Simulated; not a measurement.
Reactions of C4H11Al (`CC[CH](C)[AlH2]`).

Calculated with an electronic-structure code (gas phase, PBE0-D4/def2-TZVP geometries, no zero-point term in ΔE). CBS: MP2 limit from def2 TZ/QZ plus the TZ coupled-cluster correction, frozen cores. This one scheme is used for every species. Functionals use def2-TZVPP. B3LYP here is the variant with VWN-RPA as its local correlation; programs differ in this. def2 core potentials past Kr. For Sn outer-core shells are correlated without core-valence functions, which leaves a few kJ/mol of doubt a bond. One conformer a species, not always the lowest. Close contacts that the SMILES don't draw, and that count in the energies: F···Al 2.07 Å in `C[CH]([AlH2])[SiH2]F`; O···Al 2.06 Å in `C[CH]([AlH2])OC=O`.

```json
{"reaction": "`CC[CH](C)[AlH2]` + `N[SiH]([SiH3])Cl` → `[AlH2][SiH]([SiH3])Cl` + `CCC(C)N`", "B3LYP-D4 (kJ/mol)": "94", "PBE0-D4 (kJ/mol)": "83", "ωB97X-V (kJ/mol)": "91", "CCSD(T)/CBS(def2) (kJ/mol)": "93"}
{"reaction": "`CC[CH](C)[AlH2]` + `[OH][SnH2][OH]` → `[OH][SnH2][AlH2]` + `CCC(C)O`", "B3LYP-D4 (kJ/mol)": "34", "PBE0-D4 (kJ/mol)": "26", "ωB97X-V (kJ/mol)": "34", "CCSD(T)/CBS(def2) (kJ/mol)": "38"}
{"reaction": "`CC[CH](C)[AlH2]` + `F[SiH3]` → `C[CH]([AlH2])[SiH2]F` + ethane", "B3LYP-D4 (kJ/mol)": "-81", "PBE0-D4 (kJ/mol)": "-85", "ωB97X-V (kJ/mol)": "-82", "CCSD(T)/CBS(def2) (kJ/mol)": "-82"}
{"reaction": "`CC[CH](C)[AlH2]` + `OC[SiH2][SiH3]` → `[AlH2][O]C[SiH2][SiH3]` + `CCCC`", "B3LYP-D4 (kJ/mol)": "-171", "PBE0-D4 (kJ/mol)": "-158", "ωB97X-V (kJ/mol)": "-166", "CCSD(T)/CBS(def2) (kJ/mol)": "-167"}
{"reaction": "`CC[CH](C)[AlH2]` + `OP[SiH3]` → `O[P]([AlH2])[SiH3]` + `CCCC`", "B3LYP-D4 (kJ/mol)": "-70", "PBE0-D4 (kJ/mol)": "-75", "ωB97X-V (kJ/mol)": "-68", "CCSD(T)/CBS(def2) (kJ/mol)": "-70"}
{"reaction": "`CC[CH](C)[AlH2]` + H₂O → `[OH][AlH2]` + `CCCC`", "B3LYP-D4 (kJ/mol)": "-169", "PBE0-D4 (kJ/mol)": "-157", "ωB97X-V (kJ/mol)": "-168", "CCSD(T)/CBS(def2) (kJ/mol)": "-164"}
{"reaction": "`CC[CH](C)[AlH2]` + `C[SiH2]N` → `C[SiH](N)[AlH2]` + `CCCC`", "B3LYP-D4 (kJ/mol)": "-14", "PBE0-D4 (kJ/mol)": "-21", "ωB97X-V (kJ/mol)": "-14", "CCSD(T)/CBS(def2) (kJ/mol)": "-13"}
{"reaction": "`CC[CH](C)[AlH2]` + `CBS` → `CBSCC` + `C[CH2][AlH2]`", "B3LYP-D4 (kJ/mol)": "-5", "PBE0-D4 (kJ/mol)": "-3", "ωB97X-V (kJ/mol)": "-2", "CCSD(T)/CBS(def2) (kJ/mol)": "-2"}
{"reaction": "`CC[CH](C)[AlH2]` + `F[Si]1(S)C[SiH2]1` → `F[Si]1([AlH2])C[SiH2]1` + `CCC(C)S`", "B3LYP-D4 (kJ/mol)": "22", "PBE0-D4 (kJ/mol)": "14", "ωB97X-V (kJ/mol)": "30", "CCSD(T)/CBS(def2) (kJ/mol)": "21"}
{"reaction": "`CC[CH](C)[AlH2]` + `O=CO` → `C[CH]([AlH2])OC=O` + ethane", "B3LYP-D4 (kJ/mol)": "20", "PBE0-D4 (kJ/mol)": "32", "ωB97X-V (kJ/mol)": "24", "CCSD(T)/CBS(def2) (kJ/mol)": "28"}
```

Largest T1 diagnostic: 0.016, for `O=CO`.

Wall times of runs on species here (3 to 16 atoms): PBE0-D4/def2-TZVPP single point (27 runs), 0.2 to 7 s each on 2 to 4 threads; B3LYP-D4/def2-TZVPP single point (27 runs), 0.25 to 10 s each on 2 to 4 threads; wB97X-V/def2-TZVPP single point (27 runs), 0.5 to 17 s each on 2 to 4 threads; PBE0-D4/def2-TZVP relaxation (27 runs), 0.8 s to 3.1 min each on 2 to 4 threads; PBE0-D4/def2-TZVP vibrational analysis (19 runs), 0.8 s to 4.3 min each on 2 to 4 threads; CCSD(T)/def2-TZVPP single point (27 runs), 0.3 s to 17 min each on 2 to 4 threads, plus one NVIDIA H100 GPU for one of the runs. They ran on various AMD EPYC, Arm Neoverse and Intel Xeon processors (where recorded). Some hosts and some GPUs were shared, and the program was a development build.
